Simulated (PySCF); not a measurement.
CH₇BO, neutral, multiplicity 1. Atoms are numbered in the order given.

```xyz
10

B      0.6605    -0.2324    -0.2034
H      1.3066    -0.9831     0.4892
H      1.3336     0.5165    -0.8829
C     -0.6441    -0.8219    -0.8898
H     -1.2657    -0.0668    -1.3875
H     -1.2817    -1.3832    -0.1997
H     -0.3397    -1.5213    -1.6762
O      0.0558     0.8414     1.0047
H     -0.4524     1.5302     0.5602
H      0.8154     1.2694     1.4156
```

The structure is a stationary point at PBE0-D3(BJ)/def2-TZVP.

Calculation: PBE0/pcSseg-1 (PySCF).

GIAO shieldings, no solvent; atoms listed in one row are averaged. δ = σ(ref) − σ: ¹¹B against BF3 (σ = 88.8 ppm); ¹H against TMS (σ = 31.56 ppm); ¹³C against TMS (σ = 186.3 ppm); ¹⁷O against H2O (σ = 334.2 ppm), references at their B3LYP-D3(BJ)/def2-TZVP geometries, non-relativistic.

```
nucleus       atoms  count  δ (ppm)
-------  ----------  -----  -------
¹¹B              B1      1     -2.5
¹H           H2, H3      2     3.96
¹H              H10      1     3.01
¹H               H9      1     2.24
¹H       H5, H6, H7      3     0.27
¹³C              C4      1      4.8
¹⁷O              O8      1     39.3
```
